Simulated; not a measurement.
input.yaml

```yaml
crystal:
  periodic: [false, false, false]
  atoms:
    - { symbol: Ge, position_ang: [0.0, 0.0, 0.0] }
    - { symbol: H, position_ang: [0.0, 0.0, 1.9] }
    - { symbol: H, position_ang: [1.4616, 0.0, -0.5162] }
    - { symbol: Cl, position_ang: [-1.0456, 1.8115, -0.7393] }
    - { symbol: Ge, position_ang: [-1.1304, -1.9584, -0.7992] }
    - { symbol: H, position_ang: [-1.8281, -2.673, 0.3861] }
    - { symbol: H, position_ang: [-2.1918, -1.5497, -1.8522] }
    - { symbol: H, position_ang: [-0.1029, -2.92, -1.4487] }
    - { symbol: "N", position_ang: [-2.0973, 0.0, 0.6969] }
    - { symbol: H, position_ang: [-2.8173, -0.6071, 0.2106] }
    - { symbol: H, position_ang: [-2.3831, 0.6071, 1.5174] }
    - { symbol: H, position_ang: [-1.0245, 0.0, 1.831] }
basis:
  gaussian: { orbitals: def2-mTZVP }
hamiltonian:
  xc: hf
relax:
  f_tol: 0.15
  max_steps: 25
  restrain:
    - { distance: [0, 8], at: 1.91, k: 30.0 }
    - { distance: [11, 1], at: 0.66, k: 30.0 }
    - { distance: [0, 1], at: 2.75, k: 30.0 }
    - { distance: [11, 8], at: 2.26, k: 30.0 }
```

Command:

```bash
$ dft run input.yaml --threads 4 --pin off --max-ram 5120MiB --backend cpu --events-out ev --progress --plain --runs-dir out
```

Hardware: 4 threads of Arm Neoverse V2 (shared host).

**Question.** Roughly how long does this run take, and how much memory?

**Answer.** 26 s, with a peak of 0.38 GiB, for 13 ionic steps.
